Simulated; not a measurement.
Results of a calculation; reference values are marked as such.
All-electron atom: the uranium ion U+ in [Rn] 5f5 (not the ground configuration).

Level of theory: Dirac Kohn-Sham, LDA (Slater exchange, Perdew-Wang correlation), spin-unpolarised, spherical densities, point nucleus; open shells fill j = l - 1/2 first (a radial shooting solver on a logarithmic mesh with Libxc functionals).

Energy parts (eV):
| part | energy |
|---|---|
| total | -763782.20 |
| kinetic | 937080.99 |
| electron-nucleus | -1973366.89 |
| Hartree | 285150.01 |
| exchange-correlation | -12646.31 |

Orbitals (lengths in bohr, moments of r in powers of bohr; r(max) is where P^2 peaks; r(90%) holds 90 % of the orbital's charge):
| orbital | occ. | eigenvalue (eV) | <1/r> | <r^4> | r(max) | r(90%) |
|---|---|---|---|---|---|---|
| 1s1/2 | 2 | -115748.0 | 123.0 | 1.957e-07 | 0.008117 | 0.0253 |
| 2s1/2 | 2 | -21615.86 | 31.07 | 0.00002658 | 0.04854 | 0.0894 |
| 2p1/2 | 2 | -20843.80 | 30.95 | 0.00001521 | 0.03464 | 0.0775 |
| 2p3/2 | 4 | -17017.83 | 22.78 | 0.00002873 | 0.04359 | 0.0910 |
| 3s1/2 | 2 | -5453.605 | 11.29 | 0.0009464 | 0.1370 | 0.217 |
| 3p1/2 | 2 | -5102.978 | 11.19 | 0.0008030 | 0.1269 | 0.209 |
| 3p3/2 | 4 | -4221.520 | 9.026 | 0.001276 | 0.1446 | 0.235 |
| 3d3/2 | 4 | -3666.289 | 8.932 | 0.0008077 | 0.1112 | 0.210 |
| 3d5/2 | 6 | -3487.418 | 8.497 | 0.0009223 | 0.1159 | 0.217 |
| 4s1/2 | 2 | -1386.607 | 4.840 | 0.01925 | 0.3050 | 0.459 |
| 4p1/2 | 2 | -1228.870 | 4.727 | 0.01961 | 0.3009 | 0.462 |
| 4p3/2 | 4 | -998.8306 | 3.980 | 0.02995 | 0.3356 | 0.513 |
| 4d3/2 | 4 | -747.5978 | 3.802 | 0.03144 | 0.3233 | 0.522 |
| 4d5/2 | 6 | -705.3091 | 3.648 | 0.03535 | 0.3333 | 0.537 |
| 4f5/2 | 6 | -374.8031 | 3.382 | 0.03783 | 0.2831 | 0.546 |
| 4f7/2 | 8 | -363.7877 | 3.324 | 0.04004 | 0.2875 | 0.554 |
| 5s1/2 | 2 | -306.4224 | 2.148 | 0.3493 | 0.6338 | 0.943 |
| 5p1/2 | 2 | -245.1756 | 2.035 | 0.4215 | 0.6523 | 0.990 |
| 5p3/2 | 4 | -190.5613 | 1.756 | 0.6541 | 0.7250 | 1.10 |
| 5d3/2 | 4 | -101.2942 | 1.529 | 1.140 | 0.7851 | 1.27 |
| 5d5/2 | 6 | -93.2717 | 1.470 | 1.304 | 0.8094 | 1.32 |
| 5f5/2 | 5 | -3.9878 | 0.8139 | 72.07 | 1.085 | 3.19 |
| 5f7/2 | 0 | -3.3445 | 0.7667 | 120.9 | 1.112 | 3.59 |
| 6s1/2 | 2 | -47.9757 | 0.8873 | 9.213 | 1.362 | 2.14 |
| 6p1/2 | 2 | -30.9013 | 0.7751 | 16.01 | 1.496 | 2.46 |
| 6p3/2 | 4 | -22.7145 | 0.6550 | 29.34 | 1.710 | 2.87 |

The highest occupied level is 5f5/2 at -3.988 eV. The density falls to 0.001 e/bohr^3 at r = 4.25 bohr. Summed over all electrons, <r^2> = 70.28 bohr^2, which gives a Langevin (diamagnetic) susceptibility term of -55.7 x 10^-6 cm^3/mol.

The run behind this took 0.26 s of wall time on one thread (processor not recorded).
